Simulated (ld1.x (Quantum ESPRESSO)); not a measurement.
# Building the PAW potential for Ge (Z = 32) (PBE, scalar-relativistic).

| Quantity | Value |
| --- | --- |
| Element | Ge |
| Generator | ld1.x (Quantum ESPRESSO) 7.5 |
| Type | PAW |
| Functional | PBE |
| Relativity | scalar-relativistic |
| Frozen core | [Ar] 3d10 |
| Valence charge | 4 |
| Reference configuration | 4s2 4p0.5 (charge +1.5) |
| Partial waves | 4s (bound): rcut 1.35, rcutus 1.45 bohr; 4s channel at -1.1 Ry: rcut 1.35, rcutus 1.45 bohr; 4p (bound): rcut 2.30, rcutus 2.50 bohr; 4p channel at 3.55 Ry: rcut 2.30, rcutus 2.50 bohr; 4d channel at -0.1 Ry: rcut 2.50, rcutus 2.75 bohr; 4d channel at 2.35 Ry: rcut 2.50, rcutus 2.75 bohr |
| Local potential | all-electron potential smoothed inside 1.45 bohr (lloc = -2) |
| Core correction | Bessel-smoothed model core inside 1.45 bohr |
| Augmentation charge | PSQ, radius 1.45 bohr |

Problem. Is a potential produced?

Solution. No. ld1.x (Quantum ESPRESSO) 7.5 stopped with "find_q: problem finding q": no Bessel wave vectors were found for the pseudised augmentation function at its matching radius.

The calculation behind this lasted 0.18 s of wall time on one thread (processor not recorded).
